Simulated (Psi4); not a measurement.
Here is a job for Psi4.
```
memory 2 GB

molecule mol {
0 3
B    -0.000000   -0.000000   -0.862122
F     0.000000    0.000000    0.478957
}

set {
  basis def2-svp
  reference uks
}

energy('wb97m-v')
print_variables()
```

**Question.** What does this run give for the total energy, number of basis functions, <S^2>, dipole moment, nuclear repulsion energy?

**Answer.** 
```
Property                          Value
-------------------------  ------------
total energy               -124.3960 Eh
number of basis functions            28
<S^2>                             2.002
dipole moment                    0.77 D
nuclear repulsion energy     17.7566 Eh
```

These values belong to a triplet, which is an excited state of BF: the ground state is a closed-shell singlet.
